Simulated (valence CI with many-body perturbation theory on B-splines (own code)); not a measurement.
**Run record, Rn VI**

Calculated by configuration interaction combined with many-body perturbation theory (CI+MBPT): three valence electrons over a frozen Dirac-Fock core [Xe] 4f14 5d10, a basis of 5 s, 5 p, 4 d, 2 f functions for each j, with the one-electron correlation potential Σ1 (screened to all orders), the two-electron term Σ2, the three-electron term Σ3, Breit, model QED; selected single and double excitations, second order for the rest, scaled by the run's own slope (own B-spline code, finite nucleus).

Command, and the settings that its task file holds:

```sh
python run_cv.py task.json out
```

```
atom Rn  Z=86  mass_number=222  rms_radius_fm=5.6915
core [Xe] 4f14 5d10
valence 6s2 6p1
avg = 1
basis = S
breit = 1
cap = 20000
capref = 1200
cscale = 1
de = 0.0
dress = 0
eps = 2e-08
extrap = 1
h = 0.27
hh = 1
l2 = 3
lcore = 6
maxit = 60
n2 = 5
natural = 1
nlev = 30
nno = [2, 2, 2, 1, 0]
nroot = 26
nsp = [3, 3, 2, 1, 0]
pt2 = 1
qed = 1
rpa = 1
s1 = 1
s2 = 1
s3 = 1
screen = 1
tol = 2e-05
whole = 1
```

It took 76 s on 1 thread of Arm Neoverse V1, with other jobs on the host.

Log. The first blocks belong to the next ion, which gives the ionisation energy. Fields: 2J, parity (1 odd), roots, reference size, generating configurations, candidates as configurations/state functions, variational space P, stored matrix elements, Davidson steps; e2 is the range of second-order energies in hartree. The first line gives the box (bohr), its intervals, the orbitals and the steps of their self-consistent field. Window is the range of levels sought, series limit the energy at which the first omitted orbital would enter, core excitation an estimate of the first excitation out of the core, left out the lowest levels not solved, and shifts from estimates the range by which levels moved from their first estimate, all in cm⁻¹.

```
rmax 14.5 intervals 62 orbitals 27 references ['6s2 6p', '6s 6p2', '6s2 6d', '5f 6s2'] scf 7 t 2.2
2J=0 par=0 roots 2 ref 15 generators 6 cand 56/56 P 71/71 nnz 0 it 0
   second order: generators 22 cand 0/0 e2 -0.00000 -0.00000
reference levels 99, estimated 90, window 286294 1/cm; series limit 336755, core excitation 357868
2J=1 par=1 roots 3 ref 11 generators 14 cand 239/337 P 748/1082 nnz 0 it 0
2J=1 par=1 roots 3 ref 11 generators 38 cand 632/902 P 849/1230 nnz 0 it 0
   second order: generators 68 cand 586/828 e2 -0.00000 -0.00000
2J=3 par=1 roots 5 ref 16 generators 19 cand 514/1097 P 896/1806 nnz 0 it 4
2J=3 par=1 roots 5 ref 16 generators 48 cand 762/1510 P 1017/2042 nnz 0 it 5
   second order: generators 97 cand 679/1330 e2 -0.00000 -0.00000
2J=1 par=0 roots 5 ref 12 generators 18 cand 415/572 P 756/1092 nnz 0 it 0
2J=1 par=0 roots 5 ref 12 generators 49 cand 672/953 P 955/1373 nnz 0 it 5
   second order: generators 90 cand 500/706 e2 -0.00000 -0.00000
2J=3 par=0 roots 5 ref 16 generators 16 cand 512/1064 P 893/1779 nnz 0 it 4
2J=3 par=0 roots 5 ref 16 generators 48 cand 740/1502 P 1035/2085 nnz 0 it 5
   second order: generators 93 cand 630/1253 e2 -0.00000 -0.00000
2J=5 par=0 roots 5 ref 15 generators 14 cand 519/1203 P 874/1924 nnz 0 it 3
2J=5 par=0 roots 5 ref 15 generators 42 cand 729/1562 P 965/2116 nnz 0 it 4
   second order: generators 74 cand 687/1452 e2 -0.00000 -0.00000
2J=5 par=1 roots 4 ref 10 generators 16 cand 675/1536 P 781/1688 nnz 0 it 3
2J=5 par=1 roots 4 ref 10 generators 41 cand 810/1764 P 887/1931 nnz 0 it 5
   second order: generators 83 cand 761/1617 e2 -0.00000 -0.00000
2J=7 par=1 roots 2 ref 5 generators 8 cand 471/1109 P 559/1164 nnz 0 it 0
2J=7 par=1 roots 2 ref 5 generators 27 cand 763/1618 P 672/1399 nnz 0 it 4
   second order: generators 56 cand 722/1498 e2 -0.00001 -0.00000
2J=7 par=0 roots 2 ref 8 generators 7 cand 443/993 P 549/1235 nnz 0 it 0
2J=7 par=0 roots 2 ref 8 generators 17 cand 551/1180 P 598/1347 nnz 0 it 4
   second order: generators 36 cand 677/1364 e2 -0.00000 -0.00000
2J=9 par=0 roots 1 ref 4 generators 4 cand 248/559 P 388/765 nnz 0 it 0
2J=9 par=0 roots 1 ref 4 generators 14 cand 446/858 P 459/890 nnz 0 it 0
   second order: generators 28 cand 529/959 e2 -0.00000 -0.00000
left out: unestimated 405043, estimated 302609, shifts from estimates -3 to 0
operators 8.6
```

The Davidson iterations converged.

Against measured spectra of neutral and singly charged lanthanides and actinides this method errs by a few hundred cm⁻¹ within a configuration and by up to about 5,000 between configurations. No measured spectrum was set against this ion. As an estimate, levels hold to about 250 cm⁻¹ or 0.2 % of their energy and the worst to 1 %, as in measured heavy ions of charge 2 to 7; those with d or f electrons hold less well. The list stops below the first excitations out of the core.

| Quantity | Value |
| --- | --- |
| Valence energy | -9.555385 hartree |
| Ionisation energy | 65.053 eV (NIST: 64 ± 2 eV (theoretical)) |
| Reference configurations for the orbitals | 6s2 6p, 6s 6p2, 6s2 6d, 5f 6s2 |
| Radial orbitals | 27 |
| Box radius | 14.52 bohr |
| Largest variational space | 2116 |
| Lowest levels | 6s2.6p 2P°_1/2 0.0, 6s2.6p 2P°_3/2 44838, 6s.6p2 4P_1/2 105310, 6s.6p2 4P_3/2 136110, 6s.6p2 4P_5/2 [a] 146480, 6s.6p2 2D_3/2 160470, 6s.6p2 2P_1/2 168860, 6s.6p2 4P_5/2 [b] 185700, 6s2.6d 2D_3/2 195650, 5f.6s2 2F°_5/2 201910, 5f.6s2 2F°_7/2 202970, 6s2.6d 2D_5/2 206800, 6s.6p2 2S_1/2 214020, 6s.6p2 2P_3/2 217840 cm⁻¹ |

Names give the largest LS component (configuration and term), which can be under half, so a name can repeat, a term be missing and a line seem to break the LS rules; names also repeat where a configuration has a term twice. Letters in brackets count levels of one name in rising energy.
